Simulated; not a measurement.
Results of a calculation; reference values are marked as such.
Species: U68+. Configuration: [Ar] 3d6. Code: a radial shooting solver on a logarithmic mesh with Libxc functionals. Model: scalar-relativistic Kohn-Sham, LB94 model potential, spin-polarised, spherical densities, finite nucleus; open shells are filled with parallel spins first (spin-orbit coupling, left out, can overturn this in heavy ions); Fermi nuclear charge, rms radius 5.8571 fm.

Radial electron density D(r) = 4 pi r^2 rho(r):

```
   r/bohr * D(r) (the largest magnitude, 169, reaches the edge; | marks zero)
0.0007532 |    *
0.0009349 |      *
  0.00116 |        *
  0.00144 |          *
 0.001787 |              *
 0.002218 |                  *
 0.002753 |                      *
 0.003417 |                           *
 0.004207 |                                *
 0.005221 |                                     *
 0.006479 |                                        *
 0.008042 |                                          *
 0.009981 |                                          *
  0.01239 |                                       *
  0.01537 |                                     *
  0.01908 |                                     *
  0.02368 |                                        *
  0.02916 |                                               *
  0.03618 |                                                     *
  0.04491 |                                                      *
  0.05574 |                                               *
  0.06917 |                                     *
  0.08585 |                                 *
   0.1066 |                                     *
   0.1322 |                                     *
   0.1641 |                           *
   0.2021 |             *
   0.2508 |   *
   0.3113 |*
   0.3863 *
   0.4794 *
```

D(r) has 3 maxima, at r = 0.00857, 0.0411, 0.121 bohr, and minima at 0.0176, 0.0845 bohr, inside which lie 1.87, 11.08 electrons.

Time and hardware: the calculation behind this needed 0.14 s on one thread (processor not recorded).
